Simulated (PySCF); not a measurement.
Several species in one continuum solvent.

Computed with PySCF at PBE0/def2-SVPD, non-relativistic, each on one gas-phase PBE0-D3(BJ)/def2-SVP geometry that isn't relaxed in the solvent. The solvent is an IEF-PCM continuum (Bondi radii, 1.10 Å for H, scaled by 1.2). Specific hydrogen bonds and non-electrostatic terms are outside this model. Spin–orbit coupling is left out although an atom past zinc is present.

Question: Order them by E(solvent) − E(gas) in methanol (ε = 32.61), most negative first (kcal/mol).
A. `[N:1]#[C:2][C@:3]1([F:4])[CH2:5][CH2:6][Se:7]1` with C2–C3–C5–C6 -97°, C3–C5–C6–Se7 -17°, C5–C6–Se7–C3 14°, C2–C3–Se7–C6 103°
B. `[CH3:1][Se:2]/[C:3]([F:4])=[CH:5]/[C:6]#[N:7]` with C1–Se2–C3–F4 -29°
C. `[F:1][CH2:2][c:3]1[cH:4][se:5][cH:6][n:7]1` with F1–C2–C3–C4 2°

Answer: B (-7.7), A (-6.5), C (-4.9).

```csv
SMILES,charge,ΔE (kcal/mol),polarisation term (kcal/mol),HOMO shift (eV),dipole gas (D),dipole solvent (D),atoms,"lowest singlet, gas (eV)","lowest singlet, solvent (eV)"
C[Se]/C(F)=C/C#N,0,-7.7,-9.5,+0.23,5.62,7.46,11,4.51,4.37
N#C[C@]1(F)CC[Se]1,0,-6.5,-8.0,+0.18,4.16,5.49,11,3.82,3.87
FCc1c[se]cn1,0,-4.9,-5.6,+0.09,1.37,1.86,11,5.20,5.19
```

The polarisation term is half the interaction of the solute with the induced surface charges. Singlets are vertical TDDFT energies (frozen core, non-equilibrium response), the lowest in each medium.

Time and hardware: 6 timed runs behind this (TDDFT PBE0/def2-SVPD; inputs of 11 atoms) took 36 to 89 s of wall time each (median 69 s), on one thread (processor not recorded).
